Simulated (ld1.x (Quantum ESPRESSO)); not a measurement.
# What one change does to a pseudopotential (polonium (Po), TM)

- Element: Po
- Generator: ld1.x (Quantum ESPRESSO) 7.5
- Type: norm-conserving Troullier–Martins (Kleinman–Bylander form)
- Functional: PBE
- Relativity: scalar-relativistic
- Frozen core: [Xe] 4f14 5d10
- Valence charge: 6
- Reference configuration: 6s2 6p3 (charge +1)
- Partial waves: 6s (bound): rc 1.50 bohr; 6p (bound): rc 1.95 bohr
- Local potential: all-electron potential smoothed inside 1.25 bohr (lloc = -1)
- Core correction: none

Change: all radii scaled by about 0.90 (s 1.36, p 1.76 bohr); local potential all-electron potential smoothed inside 1.14 bohr (lloc = -1).

Cutoffs: the cutoffs (Ry, on a coarse ladder) from which the occupation-weighted sum of valence levels, in a spherical-Bessel basis at the reference potential, stays within 10 and 1 mRy of its value at 400 Ry; they do not see the model core or the augmentation charge, which bear on the density cutoff. Errors are all-electron minus pseudo energies relative to the spin-unpolarised reference configuration.

Task: Predict the effect on cutoff, ghosts and configuration errors.

Result: The potential gets harder (55 Ry and 140 Ry → 100 Ry and 200 Ry); both files keep a bound ghost (d, p, s); of the 7 tests that both files solve, the error grows in 2 and shrinks in 1 by more than 15 % and 0.3 meV (median size 7.1 → 6.6 meV). A smaller radius makes the pseudo-wave follow the all-electron one further in, where it bends more sharply, so more plane waves are needed.

| quantity | base | changed |
| --- | --- | --- |
| cutoff, loose | 55 Ry | 100 Ry |
| cutoff, tight | 140 Ry | 200 Ry |
| loose cutoff by channel (10 mRy a level) | s 35 Ry, p 21 Ry | s 45 Ry, p 30 Ry |
| bound ghosts | s, p, d | s, p, d |
| error for 6s2 6p4, meV [ΔE -9.21 eV] | +5.4 | +6.1 |
| error for 6s2 6p2, meV [ΔE 17.00 eV] | -7.6 | -6.6 |
| error for 6s2 6p1, meV [ΔE 42.50 eV] | -5.4 | -3.2 |
| error for 6s2 6p4.3, meV [ΔE -10.59 eV] | +7.1 | +8.2 |
| error for 6s1 6p5, meV [ΔE 2.25 eV] | +26 | +53 |
| error for 6s2 6p3.5, meV [ΔE -5.52 eV] | +2.8 | +3.0 |
| error for 6s2 6p0, meV [ΔE 77.10 eV] | +89 | +82 |

 A true bound ghost makes a file unfit for plane-wave use even where its test errors are small: the radial tests pick states by their node count and pass the ghost by.

Cost: two timed runs behind this needed 1.6 s of wall time each, on one thread (processor not recorded).
